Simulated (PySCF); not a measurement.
# Broadened absorption spectrum of WCp(SiH3)(CO)3

Species: WCp(SiH3)(CO)3, C₈H₈O₃SiW (singlet state).
Bonds: W1–C2, W1–C3, W1–C4, W1–C5, W1–C6, W1–Si12, W1–C16, W1–C18, W1–C20, C2–C3, C2–C6, C3–C4, C4–C5, C5–C6, C16–O17, C18–O19, C20–O21. Hydrogens: H7 on C2; H8 on C3; H9 on C4; H10 on C5; H11 on C6; H13, H14, H15 on Si12.

The calculation used TDDFT B3LYP/def2-SVPD, vertical, gas phase, core orbitals frozen in the response, def2 core potentials past Kr (PySCF 2.14.0, density-fitted response routines). Geometry: PBE0-D3(BJ)/def2-SVP; no solvent, vibrations or thermal averaging. Spin–orbit coupling is left out.

Computed states:

```tsv
state	E (eV)	f
S1	3.79	0.0008
S2	3.87	0.0036
S3	3.91	0.0075
S4	4.07	0.015
S5	4.28	0.0005
S6	4.42	0.0000
S7	4.75	0.021
S8	4.84	0.0016
S9	4.86	0.018
S10	5.01	0.028
```

Each state is given a Gaussian of 0.4 eV full width at half maximum, with ε(max) = 2.175×10⁸ f / Δν̃ (Δν̃ the width in cm⁻¹). The width is an assumption, not a result. The curve ends short of the highest state used, and states not computed would add to its high-energy end.

Task: What does the envelope look like, and where are its maxima?

Result: 
```json
{"E (eV)": "3.19", "ε (L mol⁻¹ cm⁻¹)": "0"}
{"E (eV)": "3.22", "ε (L mol⁻¹ cm⁻¹)": "1"}
{"E (eV)": "3.25", "ε (L mol⁻¹ cm⁻¹)": "1"}
{"E (eV)": "3.28", "ε (L mol⁻¹ cm⁻¹)": "2"}
{"E (eV)": "3.30", "ε (L mol⁻¹ cm⁻¹)": "3"}
{"E (eV)": "3.33", "ε (L mol⁻¹ cm⁻¹)": "5"}
{"E (eV)": "3.36", "ε (L mol⁻¹ cm⁻¹)": "8"}
{"E (eV)": "3.39", "ε (L mol⁻¹ cm⁻¹)": "14"}
{"E (eV)": "3.42", "ε (L mol⁻¹ cm⁻¹)": "22"}
{"E (eV)": "3.45", "ε (L mol⁻¹ cm⁻¹)": "35"}
{"E (eV)": "3.47", "ε (L mol⁻¹ cm⁻¹)": "46"}
{"E (eV)": "3.50", "ε (L mol⁻¹ cm⁻¹)": "69"}
{"E (eV)": "3.53", "ε (L mol⁻¹ cm⁻¹)": "101"}
{"E (eV)": "3.56", "ε (L mol⁻¹ cm⁻¹)": "145"}
{"E (eV)": "3.59", "ε (L mol⁻¹ cm⁻¹)": "201"}
{"E (eV)": "3.62", "ε (L mol⁻¹ cm⁻¹)": "271"}
{"E (eV)": "3.64", "ε (L mol⁻¹ cm⁻¹)": "327"}
{"E (eV)": "3.67", "ε (L mol⁻¹ cm⁻¹)": "424"}
{"E (eV)": "3.70", "ε (L mol⁻¹ cm⁻¹)": "537"}
{"E (eV)": "3.73", "ε (L mol⁻¹ cm⁻¹)": "663"}
{"E (eV)": "3.76", "ε (L mol⁻¹ cm⁻¹)": "799"}
{"E (eV)": "3.78", "ε (L mol⁻¹ cm⁻¹)": "893"}
{"E (eV)": "3.81", "ε (L mol⁻¹ cm⁻¹)": "1037"}
{"E (eV)": "3.84", "ε (L mol⁻¹ cm⁻¹)": "1176"}
{"E (eV)": "3.87", "ε (L mol⁻¹ cm⁻¹)": "1306"}
{"E (eV)": "3.90", "ε (L mol⁻¹ cm⁻¹)": "1419"}
{"E (eV)": "3.93", "ε (L mol⁻¹ cm⁻¹)": "1508"}
{"E (eV)": "3.95", "ε (L mol⁻¹ cm⁻¹)": "1552"}
{"E (eV)": "3.98", "ε (L mol⁻¹ cm⁻¹)": "1591"}
{"E (eV)": "4.01", "ε (L mol⁻¹ cm⁻¹)": "1596"}
{"E (eV)": "4.04", "ε (L mol⁻¹ cm⁻¹)": "1566"}
{"E (eV)": "4.07", "ε (L mol⁻¹ cm⁻¹)": "1502"}
{"E (eV)": "4.10", "ε (L mol⁻¹ cm⁻¹)": "1408"}
{"E (eV)": "4.12", "ε (L mol⁻¹ cm⁻¹)": "1331"}
{"E (eV)": "4.15", "ε (L mol⁻¹ cm⁻¹)": "1200"}
{"E (eV)": "4.18", "ε (L mol⁻¹ cm⁻¹)": "1058"}
{"E (eV)": "4.21", "ε (L mol⁻¹ cm⁻¹)": "912"}
{"E (eV)": "4.24", "ε (L mol⁻¹ cm⁻¹)": "771"}
{"E (eV)": "4.27", "ε (L mol⁻¹ cm⁻¹)": "644"}
{"E (eV)": "4.29", "ε (L mol⁻¹ cm⁻¹)": "569"}
{"E (eV)": "4.32", "ε (L mol⁻¹ cm⁻¹)": "478"}
{"E (eV)": "4.35", "ε (L mol⁻¹ cm⁻¹)": "417"}
{"E (eV)": "4.38", "ε (L mol⁻¹ cm⁻¹)": "389"}
{"E (eV)": "4.41", "ε (L mol⁻¹ cm⁻¹)": "399"}
```

Maxima: 310 nm (4.00 eV), ε about 1600, made up of S2 (11%), S3 (27%) and S4 (60%) (ε in L mol⁻¹ cm⁻¹; maxima over ε = 5, shares over 10%). At its high-energy end, 4.41 eV, the curve is still rising (ε about 400, from S4 and S7).

Task: On this curve, what absorbance would a 10⁻⁵ mol/L sample give at 365 nm over a 1 cm path?

Result: 365 nm is 3.397 eV, where ε is about 15 L mol⁻¹ cm⁻¹, so A = ε c l ≈ 0.00015 (Beer–Lambert, with the gas-phase spectrum and the assumed width).

Task: What would ε be at 4.00 eV, the highest of these maxima, with half the width (0.2 eV)?

Result: About 2180 L mol⁻¹ cm⁻¹ against 1600, a factor of about 1.4; a lone state at its own centre would give exactly 2.

Task: Coming from long wavelengths, where does ε first pass 100 L mol⁻¹ cm⁻¹?

Result: At about 351 nm (3.53 eV), 0.26 eV below S1.

The TDDFT B3LYP/def2-SVPD run behind this (21 atoms in its input) took 71 s (wall time) on 2 threads of AMD EPYC 9R45, with a peak memory of 2.5 GiB. The host was shared, so the time is rough.
